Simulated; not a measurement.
Program: an electronic-structure code.

Input file:

```yaml
crystal:
  periodic: [false, false, false]
  atoms:
    - { symbol: B, position_ang: [-0.145414, 0.193462, 0.296458] }
    - { symbol: O, position_ang: [-1.037353, 0.031939, 1.400592] }
    - { symbol: H, position_ang: [-1.482752, -0.816195, 1.304444] }
    - { symbol: F, position_ang: [1.13574, -0.384407, 0.436753] }
    - { symbol: "N", position_ang: [-0.712829, -0.061936, -1.034154] }
    - { symbol: H, position_ang: [-1.629452, 0.301323, -1.262052] }
    - { symbol: H, position_ang: [-0.102185, -0.060129, -1.841865] }
    - { symbol: "N", position_ang: [0.27734, 1.831659, 0.545477] }
    - { symbol: H, position_ang: [1.107684, 2.025721, -0.014888] }
    - { symbol: C, position_ang: [-0.794858, 2.788063, 0.2746] }
    - { symbol: H, position_ang: [-1.646224, 2.523578, 0.91423] }
    - { symbol: H, position_ang: [-0.490475, 3.82808, 0.461562] }
    - { symbol: H, position_ang: [-1.096918, 2.67081, -0.774274] }
    - { symbol: H, position_ang: [0.567896, 1.875529, 1.524216] }
basis:
  gaussian: { orbitals: cc-pVDZ }
hamiltonian:
  xc: pbe0
  dispersion: d4
neb:
  order_check: false
  images: 4
  f_tol: 0.03
  max_iterations: 8
  climbing: false
  final_atoms:
    - { symbol: B, position_ang: [0.4734209, 0.58707527, -0.53089634] }
    - { symbol: O, position_ang: [-1.62100092, 0.36357105, 2.10545741] }
    - { symbol: H, position_ang: [-1.31777356, -0.04485031, 1.27381737] }
    - { symbol: F, position_ang: [1.64195032, -0.08483875, -0.70533316] }
    - { symbol: "N", position_ang: [-0.74063612, -0.16090575, -0.64184949] }
    - { symbol: H, position_ang: [-0.68438617, -1.08363049, -1.05549149] }
    - { symbol: H, position_ang: [-1.59800243, 0.31677411, -0.89236921] }
    - { symbol: "N", position_ang: [0.52694754, 1.9464927, -0.19109052] }
    - { symbol: H, position_ang: [1.43112698, 2.39793762, -0.20531361] }
    - { symbol: C, position_ang: [-0.61285444, 2.79735895, 0.0701117] }
    - { symbol: H, position_ang: [-1.10902224, 3.15540902, -0.85165912] }
    - { symbol: H, position_ang: [-1.34785681, 2.25942977, 0.68960765] }
    - { symbol: H, position_ang: [-0.30246196, 3.68634557, 0.63873351] }
    - { symbol: H, position_ang: [5.2107489, 6.61132823, 8.52737429] }
  initial_path: idpp
```

Command:

```bash
$ dft run input.yaml --threads 4 --pin off --max-ram 5120MiB --backend cpu --events-out ev --progress --plain --runs-dir out
```

Is this a sound run?

One atom of the last end point was typed 6 Å (or 6 cell lengths) along each axis away from where it belongs. The program accepted the input, but its numbers aren't properties of this system. The calculation hadn't finished when its time ran out.

```
NEB end point (image 0): max|allowed force component| = 1.018e-2 eV/Å (the criterion of neb.relax_end_points is 1.000e-2)
WARN: NEB end point (image 5): max|allowed force component| = 4.520e-1 eV/Å (the criterion of neb.relax_end_points is 1.000e-2). That is over neb.f_tol: it is no minimum, so the barrier can be far off. Relax it first
NEB iter   1: max|band force component| = 4.457e0 eV/Å  barrier→ = 10.3707 eV  barrier← = 1.4907 eV  Δτ_max = 0.2000 Å  (1349 SCF iters)
NEB iter   2: max|band force component| = 3.510e0 eV/Å  barrier→ = 9.3917 eV  barrier← = 0.5116 eV  Δτ_max = 0.2000 Å  (391 SCF iters)
NEB iter   3: max|band force component| = 5.910e0 eV/Å  barrier→ = 9.0222 eV  barrier← = 0.1421 eV  Δτ_max = 0.1011 Å  (302 SCF iters)
NEB iter   4: max|band force component| = 2.620e0 eV/Å  barrier→ = 8.8801 eV  barrier← = 0.0000 eV  Δτ_max = 0.2000 Å  (266 SCF iters)
NEB iter   5: max|band force component| = 2.421e1 eV/Å  barrier→ = 11.6969 eV  barrier← = 2.8168 eV  Δτ_max = 0.1004 Å  (286 SCF iters)
Error: SIGTERM received: run cancelled behind 595 evaluations of the mean field
```

The PBE0-D4/cc-pVDZ path search behind this (14 atoms in its input) was stopped at its time limit after 90 s of wall time on 4 threads of Arm Neoverse V1, with a peak memory of 0.31 GiB. The host was shared with other jobs. The program was a development build.
